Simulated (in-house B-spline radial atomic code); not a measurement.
RPA and G0W0 for neutral radium, [Rn] 7s2, as one setting changes: the highest l of the empty states. Start: PBE0. A dash marks a level of low quasi-particle weight. Computed with a B-spline radial code for spherical atoms: all electrons, scalar-relativistic (spin-free one-electron X2C), finite nucleus, each spin shell either full or empty, empty states to the listed l with an (l + 1/2)⁻⁴ tail; G0W0 by contour deformation at full frequency.

Without the two-electron picture change, the correlation of inner shells comes somewhat too large for so heavy an element.

```tsv
highest l of the empty states	RPA summed (Eh)	RPA extrapolated (Eh)	G0W0 level (eV)
5	-6.6438	-7.8122	7s -5.428
6	-7.0742	-7.8133	7s -5.426
7	?	?	?
8	-7.4421	-7.7592	7s -5.425
9	-7.5214	-7.7356	7s -5.424
10	?	?	?
11	-7.6022	-7.7084	7s -5.424
```

What belongs in the row for 7?

RPA summed (Eh): -7.3085; RPA extrapolated (Eh): -7.7873; G0W0 level (eV): 7s -5.425.

What belongs in the row for 10?

RPA summed (Eh): -7.5706; RPA extrapolated (Eh): -7.7196; G0W0 level (eV): 7s -5.424.

Run times: 7 timed runs behind this took 2.8 to 6 s of wall time each (median 4.2 s), on one thread of Intel Xeon 6975P-C (Granite Rapids). The hosts were shared, so the times are rough.
